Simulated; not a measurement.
Md55+, 46 electrons, occupied as [Kr] 4d10 (the NIST ground configuration).

All-electron calculation, scalar-relativistic Kohn-Sham, PBE, spin-polarised, spherical densities, finite nucleus; Fermi nuclear charge, rms radius 5.89 fm (estimated from 0.836 A^(1/3) + 0.57 fm). Program: a radial shooting solver on a logarithmic mesh with Libxc functionals.

Energy parts (Ry):
part                        energy
total                  -66829.9589
kinetic                 83070.6550
electron-nucleus      -162540.6850
Hartree                 13520.8232
exchange-correlation     -880.7521

Orbitals (lengths in bohr, moments of r in powers of bohr; r(max) is where P^2 peaks):
| orbital | occ. | eigenvalue (Ry) | <r^4> | r(max) |
|---|---|---|---|---|
| 1s | 2 | -10956.05 | 1.171e-07 | 0.006776 |
| 2s | 2 | -2294.927 | 0.00001524 | 0.04154 |
| 2p | 6 | -1877.986 | 0.00001545 | 0.03660 |
| 3s | 2 | -748.4112 | 0.0005187 | 0.1181 |
| 3p | 6 | -634.3224 | 0.0006596 | 0.1232 |
| 3d | 10 | -550.7925 | 0.0005078 | 0.1011 |
| 4s | 2 | -331.9343 | 0.008067 | 0.2541 |
| 4p | 6 | -291.4368 | 0.01078 | 0.2723 |
| 4d | 10 | -258.4854 | 0.01142 | 0.2692 |
| 4f | 0 | -230.0445 | 0.008392 | 0.2206 |
| 5s | 0 | -185.0196 | 0.07100 | 0.4641 |
| 5p | 0 | -167.3379 | 0.09314 | 0.4983 |

The highest occupied level is 4d at -3516.9 eV. For comparison, the ionisation energy in NIST's Atomic Spectra Database is 3513 eV (theoretical). In exact Kohn-Sham theory the highest level is minus the ionisation energy, but local and semilocal functionals leave it too shallow, through self-interaction and a potential that decays too fast; potentials with the right tail come closer. The electron density at the nucleus is 1.494e+07 e/bohr^3 (large components only).

Beside tabulated values, note that scalar-relativistic runs lack spin-orbit coupling.

Time and hardware: the calculation behind this needed 0.2 s (wall time) on one thread (processor not recorded).
